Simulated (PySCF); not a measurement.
Species: Ag(en)Cl2, C2H8AgCl2N2 (doublet state).
Z-matrix (Å and degrees, PBE0-D3(BJ)/def2-SVP geometry), rows numbered from 1:
```
Ag
N   1  2.2926
C   2  1.4579  1  109.77
C   3  1.5250  2  110.27  1    38.82
N   4  1.4564  3  109.98  2   -56.32
H   2  1.0192  1  106.44  3   122.43
H   2  1.0182  1  106.27  3  -123.90
H   3  1.1043  2  112.99  1   161.81
H   3  1.1020  2  107.91  1   -80.32
H   4  1.1020  3  109.33  2    62.00
H   4  1.1045  3  109.55  2   178.77
H   5  1.0192  1  108.38  2   106.17
H   5  1.0189  1  104.15  2  -140.08
Cl  1  2.3627  2  163.83  3   -31.55
Cl  1  2.3598  2   90.11  3   164.95
```

Computed, not measured: PBE0-D3(BJ)/def2-SVP geometry optimisation, gas phase, def2 core potentials past Kr in PySCF 2.14.0.

Take the most abundant isotopes and a rigid rotor. The values belong to one conformer.

Problem. Give the principal moments of inertia and the rotational constants in cm⁻¹.

Solution. Ia = 343.75, Ib = 511.59, Ic = 836.92 u·Å²; 505379 MHz·u·Å²/I gives 1470, 987.9 and 603.9 MHz, that is A = 0.04904, B = 0.03295, C = 0.02014 cm⁻¹.

Problem. What kind of rotor is it?

Solution. An asymmetric top; Ray's κ = -0.114.

Problem. Is it planar, by Δ = Ic − Ia − Ib?

Solution. Not planar: Δ = Ic − Ia − Ib = -18.42 u·Å². For a rigid frame Δ = −2 Σ m c², so Σ m c² = 9.21 u·Å² lies off the ab plane: 6.68 from hydrogen and 2.53 from heavier atoms. The atom farthest from that plane is 1.43 Å away.

Problem. Give the other two planar moments, Paa and Pbb, and the rms extents of the mass along the axes.

Solution. Paa = Σ m a² = (Ib + Ic − Ia)/2 = 502.38 and Pbb = Σ m b² = (Ia + Ic − Ib)/2 = 334.54 u·Å². With the mass M = 236.91 u, the rms extents √(P/M) along a, b and c are 1.46, 1.19, 0.20 Å.

Problem. Give the coordinates in the principal-axis frame, origin at the centre of mass.

Solution. The sense of each axis is arbitrary; atoms in the order of the calculation.
| atom | mass (u) | a (Å) | b (Å) | c (Å) |
| --- | --- | --- | --- | --- |
| Ag1 | 106.905 | -0.182 | -0.008 | -0.021 |
| N2 | 14.003 | 1.605 | -1.438 | 0.109 |
| C3 | 12.000 | 2.830 | -0.731 | -0.243 |
| C4 | 12.000 | 2.805 | 0.684 | 0.325 |
| N5 | 14.003 | 1.620 | 1.389 | -0.145 |
| H6 | 1.008 | 1.617 | -1.799 | 1.062 |
| H7 | 1.008 | 1.387 | -2.223 | -0.502 |
| H8 | 1.008 | 3.742 | -1.251 | 0.099 |
| H9 | 1.008 | 2.887 | -0.678 | -1.342 |
| H10 | 1.008 | 2.755 | 0.635 | 1.425 |
| H11 | 1.008 | 3.747 | 1.202 | 0.071 |
| H12 | 1.008 | 1.709 | 1.714 | -1.107 |
| H13 | 1.008 | 1.351 | 2.194 | 0.418 |
| Cl14 | 34.969 | -1.561 | 1.910 | 0.025 |
| Cl15 | 34.969 | -1.662 | -1.845 | 0.022 |

Problem. Which lines would a microwave search look for?

Solution. The dipole components are |μa| = 11.52 D, |μb| = 0.20 D, |μc| = 0.11 D. Intensities carry the squares of the components, which stand as 1.00 : 0.00 : 0.00 (a : b : c). Some lines, for components of 0.1 D or more:

```
type  branch         J(Ka,Kc)    MHz  lower level (cm⁻¹)
   c       Q  2(2,1) ← 2(1,1)   1447               0.201
   b       Q  2(2,0) ← 2(1,1)   1602               0.201
   b       Q  3(2,1) ← 3(1,2)   1657               0.375
   b       Q  4(2,2) ← 4(1,3)   2123               0.598
   a       Q  3(1,2) ← 3(1,3)   2261               0.300
   c       R  1(1,0) ← 0(0,0)   2458               0.000
   a       R  2(1,2) ← 1(1,1)   2799               0.069
   b       Q  3(2,2) ← 3(1,3)   3258               0.300
   b       Q  5(4,1) ← 5(3,2)   3864               1.046
   b       Q  4(4,1) ← 4(3,2)   4541               0.744
   b       Q  5(4,2) ← 5(3,3)   4645               1.017
   a       Q  5(1,4) ← 5(1,5)   4895               0.700
   b       Q  5(1,4) ← 5(0,5)   4904               0.699
   b       R  2(2,1) ← 1(1,0)   5014               0.082
   a       R  3(2,1) ← 2(2,0)   5279               0.254
   b       R  4(1,4) ← 3(0,3)   5475               0.297
   c       R  3(1,2) ← 2(0,2)   6630               0.154
   a       R  4(2,2) ← 3(2,1)   7154               0.431
   a       R  5(2,4) ← 4(2,3)   7619               0.617
   c       R  3(3,0) ← 2(2,0)   8118               0.254
   c       R  4(3,2) ← 3(2,2)  10043               0.409
   b       R  4(4,1) ← 3(3,0)  11086               0.525
   c       R  5(5,1) ← 4(4,1)  14058               0.895
   b       R  5(5,0) ← 4(4,1)  14060               0.895
```

For this open shell read J as N, the rotation without spin; fine and hyperfine splittings come on top. Stationary, but not proved a minimum. ⟨S²⟩ = 0.754 (exact for a doublet: 0.75). These are rigid-rotor constants of the computed structure; measured ground-state constants (B0) also hold zero-point vibration. Quadrupole hyperfine structure (14N, 35Cl) is left out.

Hardware: one thread of an x86-64 server, no GPU, shared host. Cost: 5.7 min of wall time. This is the geometry optimisation.

For an open-shell metal species like this, the optimisation's SCF solution wasn't tested for stability and no frequencies at its level were run, so a lower state or another shape may exist.
